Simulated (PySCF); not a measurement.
In(F)(Cl)2(SH2) (Cl2FH2InS), SMILES S.[Cl][In]([F])[Cl] (of its parts, which are bonded in the computed structure), neutral, multiplicity 1.

Geometry: B3LYP-D3(BJ)/def2-SVP. The structure was generated by enumeration; whether it is a known compound was not checked. The def2 effective core potentials stand for the cores of In; spin–orbit coupling is left out.

Level of theory: ωB97X/def2-TZVP in PySCF.

Isolated molecule, no solvent.

The total energy is -1610.02159 hartree and the highest occupied level is -11.52 eV. The lowest empty level comes out as -0.47 eV and the orbital gap comes out as 11.06 eV. The dipole moment is 3.85 D. The quadrupole, principal values (traceless, Buckingham form, about the centre of nuclear charge) comes out as -7.38, -6.63, 14.00 D·Å. The mean static polarisability is 77.8 bohr³ (11.53 Å³) and the polarisability, principal values comes out as 62.8, 81.4, 89.3 bohr³.
